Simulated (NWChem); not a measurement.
Species: C₂H₃FN₂Si; SMILES N#C/C=N/[SiH2]F

```xyz
9

N     -0.1138    -3.5565     0.0000
C     -0.2173    -2.3989     0.0000
C     -0.3980    -0.9583     0.0000
N      0.5990    -0.1717     0.0000
Si     0.5223     1.5704     0.0000
F     -1.0112     2.0825     0.0000
H     -1.4497    -0.6399     0.0000
H      1.1918     2.0364    -1.2326
H      1.1918     2.0364     1.2326
```
Atoms are numbered in this order, from 1.

Computed with NWChem. Pople sets run with spherical d functions. Geometry: optimised at B3LYP/6-31G* (spherical d). B3LYP is NWChem's, with the RPA form of VWN correlation. Level: B3LYP/6-31G* with SMD (1 M gas to 1 M solution), gas-phase geometry. Reactions with the solvent are ignored.

**Question.** Predict the results for solvent toluene. Quantities: solvation free energy (kcal/mol); cavity-dispersion-structure term (kcal/mol); dipole in solution (D).

**Answer.** 
```json
{
 "solvation free energy (kcal/mol)": "-2.8",
 "cavity-dispersion-structure term (kcal/mol)": "0.8",
 "dipole in solution (D)": "3.32"
}
```
